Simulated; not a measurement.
Results of a calculation; reference values are marked as such.
U68+, configuration [Ne] 3s2 3p5.75 3d6 4s0.25 (fractional occupations, a model configuration).

Code: a radial shooting solver on a logarithmic mesh with Libxc functionals. Model: Dirac Kohn-Sham, PBE, spin-unpolarised, spherical densities, finite nucleus; open shells fill j = l - 1/2 first; Fermi nuclear charge, rms radius 5.8571 fm.

Energy parts (hartree):
part                       energy
total                 -23258.9827
kinetic                29321.6717
electron-nucleus      -55224.0998
Hartree                 2931.5198
exchange-correlation    -288.0744

Orbitals (lengths in bohr, moments of r in powers of bohr; r(max) is where P^2 peaks; r(90%) holds 90 % of the orbital's charge):
| orbital | occ. | eigenvalue (hartree) | <r^2> | <1/r> | r(max) | r(90%) | small-component weight |
|---|---|---|---|---|---|---|---|
| 1s1/2 | 2 | -4435.113 | 0.0002620 | 122.4 | 0.008130 | 0.0253 | 1.27e-01 |
| 2s1/2 | 2 | -974.2249 | 0.003824 | 31.11 | 0.04847 | 0.0890 | 3.02e-02 |
| 2p1/2 | 2 | -948.1030 | 0.002629 | 31.07 | 0.03456 | 0.0770 | 3.04e-02 |
| 2p3/2 | 4 | -806.1274 | 0.003767 | 22.90 | 0.04342 | 0.0903 | 2.58e-02 |
| 3s1/2 | 2 | -364.8306 | 0.02320 | 11.79 | 0.1342 | 0.209 | 1.12e-02 |
| 3p1/2 | 2 | -353.8404 | 0.02063 | 11.70 | 0.1238 | 0.200 | 1.11e-02 |
| 3p3/2 | 3.75 | -318.1213 | 0.02573 | 9.519 | 0.1403 | 0.222 | 9.84e-03 |
| 3d3/2 | 4 | -302.0729 | 0.01888 | 9.383 | 0.1069 | 0.196 | 9.62e-03 |
| 3d5/2 | 2 | -294.5303 | 0.02021 | 8.942 | 0.1113 | 0.202 | 9.31e-03 |
| 4s1/2 | 0.25 | -186.8405 | 0.08517 | 5.899 | 0.2757 | 0.389 | 5.44e-03 |
| 4p1/2 | 0 | -182.0164 | 0.08171 | 5.840 | 0.2685 | 0.384 | 5.38e-03 |
| 4p3/2 | 0 | -168.7604 | 0.09550 | 5.033 | 0.2928 | 0.413 | 4.95e-03 |
| 4d3/2 | 0 | -161.9518 | 0.08540 | 4.939 | 0.2719 | 0.397 | 4.80e-03 |
| 4d5/2 | 0 | -159.0730 | 0.08902 | 4.772 | 0.2783 | 0.405 | 4.69e-03 |
| 4f5/2 | 0 | -152.3329 | 0.06770 | 4.622 | 0.2169 | 0.359 | 4.41e-03 |
| 4f7/2 | 0 | -151.2923 | 0.06914 | 4.557 | 0.2196 | 0.362 | 4.37e-03 |
| 5s1/2 | 0 | -113.3142 | 0.2279 | 3.541 | 0.4728 | 0.626 | 3.25e-03 |

The highest occupied level is 4s1/2 at -5084.2 eV. The electron density at the nucleus is 6.094e+06 e/bohr^3. The density falls to 0.001 e/bohr^3 at r = 0.60 bohr.

Timing: the calculation behind this took 0.08 s of wall time on one thread (processor not recorded).
